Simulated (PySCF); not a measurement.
Two species compared at the same levels of theory.

First species: C₅H₈ClFSi.
Structure used (GFN2-xTB), in Å, numbered top down from 1:
```
atom  x, y, z in Å
F1    -1.004    2.676   -0.224
C2    -0.400    1.504    0.203
C3     0.826    1.226   -0.600
C4     1.495    0.088   -0.478
C5     1.053   -1.004    0.450
C6    -0.379   -1.470    0.127
Si7   -1.602   -0.008    0.104
Cl8   -2.647    0.049   -1.610
H9    -0.122    1.690    1.250
H10    1.128    1.998   -1.290
H11    2.385   -0.083   -1.064
H12    1.079   -0.638    1.481
H13    1.736   -1.852    0.381
H14   -0.675   -2.225    0.854
H15   -0.369   -1.964   -0.846
H16   -2.510    0.021    1.251
```

Second species: C3H6F3NSi.
SMILES: `C=C(C(F)F)[Si@H](N)F`

Levels: B3LYP/def2-SVPD for HOMO energy, LUMO energy, HOMO–LUMO gap and static isotropic polarisability; TDDFT B3LYP/def2-SVPD for lowest singlet excitation; TDA B3LYP/def2-SVPD for lowest triplet excitation (Tamm–Dancoff). Geometries: GFN2-xTB. All species are isolated and taken at one optimised geometry, non-relativistic unless stated; the electronic structure was computed with PySCF and density fitting.

The conformers computed, where there is a choice (atom-mapped SMILES and torsion angles):
- `[CH2:1]=[C:2]([CH:3]([F:4])[F:5])[Si@H:6]([NH2:7])[F:8]`: C1–C2–C3–F4 120°, C1–C2–Si6–N7 111°, H–N7–Si6–C2 50°, H–N7–Si6–C2 -166°

The conformers of `F[C@@H]1C=CCC[Si@@H]1Cl` aren't listed.

Question: Which of the two has the higher LUMO energy, and by how much?

Answer: The first: -0.38 eV against -1.24 eV, a difference of 0.86 eV.

Question: Which of the two has the higher HOMO energy, and by how much?

Answer: The first: -7.02 eV against -7.64 eV, a difference of 0.62 eV.

Question: Which has the higher static isotropic polarisability?

Answer: The first: 94.1 au against 70.5 au, a difference of 23.6 au.

Question: Which has the higher HOMO–LUMO gap?

Answer: The first: 6.64 eV against 6.40 eV, a difference of 0.24 eV.

Question: Which has the higher T1 energy?

Answer: The second: 4.42 eV against 4.24 eV, a difference of 0.18 eV.

Question: Which has the higher S1 energy?

Answer: The first: 5.91 eV against 5.46 eV, a difference of 0.45 eV.

On the first: S1 lies 0.73 eV below the HOMO–LUMO gap; its leading configuration is HOMO→LUMO+1, weight 0.64, beside HOMO→LUMO, weight 0.34. No computed singlet falls in the visible range (750 to 380 nm, 1.65 to 3.26 eV); S1 lies 2.65 eV above its blue end.

On the second: The polarisability is 10.45 Å³ as a volume (1 au = 0.148185 Å³), or 0.98 au for each of the 72 electrons. No computed singlet falls in the visible range (750 to 380 nm, 1.65 to 3.26 eV); S1 lies 2.20 eV above its blue end.

Cost: of two timed runs behind this (TDDFT B3LYP/def2-SVPD; inputs of 14 to 16 atoms), the shorter took 57 s of wall time and the longer 82 s, on one thread of Arm Neoverse N1 or Arm Neoverse V2. The hosts were shared with other jobs.
